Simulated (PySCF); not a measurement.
## Two-dimensional NMR puzzle

Compound of formula C$_{6}$H$_{5}$F$_{7}$. Correlations simulated from computed shifts and the bond graph:

HSQC (one-bond C–H):
| δH | δC |
| --- | --- |
| 6.16 | 131.1 |
| 6.09 | 92.1 |
| 2.28 | 20.6 |

HMBC (two and three bonds, from the bond graph):
| δH | δC |
| --- | --- |
| 6.16 | 155.2, 131.0, 92.1, 20.6 |
| 6.09 | 155.2, 131.1, 131.1, 20.6 |
| 2.28 | 155.2, 131.1, 92.1 |

Carbons without hydrogens: δ 155.2, 131.1, 131.0.

Theory: NMR shieldings at PBE0/pcSseg-1/GIAO, GFN2-xTB structure, in PySCF 2.14 (one computed conformer, non-relativistic, averaged over atoms made equivalent by symmetry, fast rotation or ring inversion, isolated molecule).

Shifts are taken against calculated references (same method and geometry level): TMS for 1H (31.72 ppm) and 13C (186.93 ppm).

Exchangeable hydrogens are left out of these lists.

Work out the connectivity.

Results:

SMILES C/C(=C/C(F)(F)F)[C@H](F)C(F)(F)F.

Structure with atom numbers: `[CH3:1]/[C:2](=[CH:3]/[C:4]([F:5])([F:6])[F:7])[C@H:8]([F:9])[C:10]([F:11])([F:12])[F:13]`. Each H is labelled by its parent atom.

δC 155.2 is C2, a fully substituted alkene carbon. δC 131.1 is C10, a CF3 carbon. δC 131.1 is C3, an alkene CH (δH 6.16). δC 131.0 is C4, a CF3 carbon. δC 92.1 is C8, an allylic sp3 CH bonded to F (δH 6.09). δC 20.6 is C1, an allylic methyl carbon (δH 2.28). HMBC from δH 6.16 reaches the proton-free carbons C2, C4. HMBC from δH 6.09 reaches the proton-free carbons C2, C10. HMBC from δH 2.28 reaches the proton-free carbon C2.

The data come from this structure; uniqueness wasn't tested.

Shifts are as computed. Against solution values, carbons near 30 ppm lie about +3 ppm off and those near 130 ppm about +5 ppm. Of 1211 compounds with measured shifts, 218 miss one by over three times the rms of a fit or turn the order of signals round; such compounds aren't used in these exercises.

The PBE0/pcSseg-1 NMR shielding run behind this (18 atoms in its input) took 57 s (wall time) on one thread of Arm Neoverse V1, with a peak memory of 1.1 GiB. The host was shared with other jobs.
